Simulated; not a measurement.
The gradient vanishes at this geometry of [ScH2]+.

```xyz
3

Sc     0.0000     0.0000    -0.6889
H      1.4021     0.0000     0.3444
H     -1.4021     0.0000     0.3444
```
Charge +1, spin multiplicity 1.

**Question.** Is this stationary point a minimum or a saddle point for frozen-core CCSD(T)/def2-TZVP, restricted? Give the evidence from the Hessian.

**Answer.** Minimum. Vibrational wavenumbers (cm⁻¹): 512, 1748, 1792. Frozen core orbitals: 5, fewer than the noble-gas cores hold.
